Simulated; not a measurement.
A set of 12 reactions (ligand exchange), with CCSD(T)/CBS values in kJ/mol:

| reaction | ΔE |
| --- | --- |
| `[CH3][Y]([OH])[OH]` + HCl → `[OH][Y]([OH])[Cl]` + CH₄ | -267.9 |
| `[OH][Ti]([OH])([OH])[SH]` + HBr → `[OH][Ti]([OH])([OH])[Br]` + H₂S | -64.8 |
| `[SiH3]S[SiH2]Cl` + H₂S → `[SiH3]S[SiH2]S` + HCl | 38.7 |
| `O[SiH2][SiH2]F` + `CN[SiH3]` → `CN([SiH3])[SiH2]F` + `O[SiH3]` | -98.9 |
| `[BH2][InH][CH2]F` + H–F → `F[CH2][InH][F]` + BH₃ | -82.9 |
| `[SiH3][CH2][SnH2][Cl]` + `C[SiH2][AlH][OH]` → `C[SiH2][AlH][O][SiH3]` + `[CH3][SnH2][Cl]` | -103.7 |
| `C[N](C)[Hf]([CH3])([OH])[F]` + HBr → `[CH3][Hf]([OH])([F])[Br]` + `CNC` | -98.6 |
| `[F][SnH2][Br]` + H–F → `[F][SnH2][F]` + HBr | 50.5 |
| `C[O][Al]([F])[Br]` + NH₃ → `[NH2][Al]([F])[Br]` + CH₃OH | 37.9 |
| `[Cl][GeH2][Cl]` + CH₃NH₂ → `C[NH][GeH2][Cl]` + HCl | 48.2 |
| `B[SiH2][GeH3]` + NH₃ → `N[SiH2][GeH3]` + BH₃ | -44.3 |
| `[SH][In]([Br])[Br]` + H₂S → `[SH][In]([SH])[Br]` + HBr | 41.9 |

Computed with an electronic-structure code on PBE0-D4/def2-TZVP structures; ΔE is electronic, products minus reactants. CBS: MP2 limit from def2 TZ/QZ plus the TZ coupled-cluster correction, frozen cores. This one scheme is used for every species. DFT in def2-TZVPP. B3LYP here is the variant with VWN-RPA as its local correlation; programs differ in this. def2 core potentials past Kr. For Br, Ge, Hf, In, Sn, Ti, Y outer-core shells are correlated without core-valence functions, which leaves a few kJ/mol of doubt a bond. Scalar relativity is left out up to krypton. Each species was taken in one conformer, which may not be the lowest.

Task: Give the mean, mean absolute and largest difference (level minus CCSD(T)/CBS, kJ/mol) for: B2PLYP, PBE, PBE0, B3LYP, HF/def2-TZVPP, MP2/def2-TZVPP, SCS-MP2/def2-TZVPP, CCSD/def2-TZVPP, HF/def2-QZVPP, MP2/def2-QZVPP, SCS-MP2/def2-QZVPP, HF/CBS(def2), MP2/CBS(def2), CCSD/CBS(def2). (Best estimate.)

Result: the program gave:
| level | mean | mean absolute | largest |
| --- | --- | --- | --- |
| B2PLYP | -2.4 | 4.6 | -11.3 |
| PBE | 4.5 | 8.2 | 25.6 |
| PBE0 | 2.7 | 5.8 | 19.5 |
| B3LYP | -1.6 | 6.5 | -13.7 |
| HF/def2-TZVPP | -8.5 | 15.9 | -33.0 |
| MP2/def2-TZVPP | -1.4 | 3.1 | -10.9 |
| SCS-MP2/def2-TZVPP | -3.0 | 4.1 | -10.4 |
| CCSD/def2-TZVPP | -0.6 | 2.0 | -5.3 |
| HF/def2-QZVPP | -9.1 | 16.8 | -32.9 |
| MP2/def2-QZVPP | -1.8 | 2.8 | -10.2 |
| SCS-MP2/def2-QZVPP | -3.3 | 4.3 | -11.2 |
| HF/CBS(def2) | -9.2 | 16.9 | -32.9 |
| MP2/CBS(def2) | -1.6 | 3.0 | -8.9 |
| CCSD/CBS(def2) | -0.8 | 2.0 | -4.6 |

The largest T1 diagnostic in the set is 0.025, for `[OH][Ti]([OH])([OH])[SH]` (customary mark 0.02).

CCSD(T)/CBS is a level of theory with its own doubt, and the functionals carry their triple-zeta basis error, so these figures describe this set and don't rank the functionals.

Wall times of runs on species here (2 to 17 atoms): PBE0-D4/def2-TZVPP single point (38 runs), 0.15 to 7 s each on 2 to 8 threads, plus one NVIDIA H100 GPU for 2 of the runs; MP2/def2-QZVPP single point (27 runs), 4.3 to 36 s each on 2 to 8 threads, plus one NVIDIA H100 GPU for 2 of the runs; PBE0-D4/def2-TZVP relaxation (38 runs), 0.6 s to 2.2 min each on 2 to 8 threads, plus one NVIDIA H100 GPU for 3 of the runs; PBE0-D4/def2-TZVP vibrational analysis (30 runs), 1.2 s to 3.2 min each on 2 to 8 threads, plus one NVIDIA H100 GPU for one of the runs. They ran on various AMD EPYC, Arm Neoverse and Intel Xeon processors (where recorded). Some hosts and some GPUs were shared, and the program was a development build.
